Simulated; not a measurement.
Reactions of CH₆BGeNO (`OC1N[B]1[GeH3]`).

Computed with an electronic-structure code on PBE0-D4/def2-TZVP structures; ΔE is electronic, products minus reactants. CCSD(T)/CBS adds triple-zeta CCSD(T) − MP2 to the extrapolated MP2 energy (def2 sets, frozen cores). This one scheme is used for every species. DFT in def2-TZVPP. For Ge outer-core shells are correlated without core-valence functions, which leaves a few kJ/mol of doubt a bond. Scalar relativity is left out up to krypton. Each species was taken in one conformer, which may not be the lowest.

```tsv
reaction	r2SCAN-D4 (kJ/mol)
`OC1N[B]1[GeH3]` + H₂S → `[SH][GeH3]` + `OC1BN1`	-34
`OC1N[B]1[GeH3]` + `BO` → `B[O][GeH3]` + `OC1BN1`	-10
`OC1N[B]1[GeH3]` + CH₃NH₂ → `C[NH][GeH3]` + `OC1BN1`	15
`OC1N[B]1[GeH3]` + `NC=O` → `O=C[NH][GeH3]` + `OC1BN1`	-1
`OC1N[B]1[GeH3]` + `C=NC` → `C=N[CH2][GeH3]` + `OC1BN1`	29
`OC1N[B]1[GeH3]` + `BNC` → `B[N](C)[GeH3]` + `OC1BN1`	18
```

Problem. Give the CCSD(T)/CBS values in the same order. (Best estimate.)

Solution. The program gave: -31, -10, 13, -6, 27, 12 kJ/mol.

Largest T1 diagnostic: 0.016, for `NC=O`.

Wall-clock times of runs on species here: PBE0-D4/def2-TZVP vibrational analysis (12 runs), 2.9 s to 2.8 min each. They ran on 2 to 4 threads of various AMD EPYC and Arm Neoverse processors (where recorded), plus one NVIDIA H100 GPU for one of the runs. Some shared hosts and GPUs; development build.
